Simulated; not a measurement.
Neutral roentgenium, configuration [Rn] 5f14 6d10 7s1 (a chosen configuration; the ground configuration is not known). Calculated with a radial shooting solver on a logarithmic mesh with Libxc functionals: scalar-relativistic Kohn-Sham, RPBE, spin-polarised, spherical densities, finite nucleus; open shells are filled with parallel spins first (spin-orbit coupling, left out, can overturn this in heavy ions); Fermi nuclear charge, rms radius 6.05 fm (estimated from 0.836 A^(1/3) + 0.57 fm).

Normalised radial functions P(r) = r R(r), r in bohr:

```
   r/bohr * 6p down (the largest magnitude, 1.1, reaches the edge; | marks zero)
 0.000616                             *
0.0008416                             *
  0.00115                             *
 0.001571                             *
 0.002146                             *
 0.002932                             |*
 0.004037                             |*
 0.005515                             | *
 0.007535                             |  *
  0.01029                             |   *
  0.01406                             |    *
  0.01921                             |     *
  0.02625                             |    *
  0.03586                             |  *
  0.04899                            *|
  0.06692                       *     |
  0.09143                      *      |
   0.1249                            *|
    0.172                             |       *
    0.235                             |        *
    0.321                        *    |
   0.4386              *              |
   0.5992                          *  |
   0.8186                             |                  *
    1.118                             |                          *
    1.528                             |                  *
    2.087                             |       *
    2.851                             | *
    3.895                             *
    5.322                             *
     7.27                             *
```

6p down: eigenvalue -55.975 eV, 4 radial nodes at r = 0.0459, 0.130, 0.291, 0.625 bohr, <r> = 1.20 bohr, 90 % of the charge inside 1.71 bohr.

The calculation behind this took 0.5 s of wall time on one thread (processor not recorded).
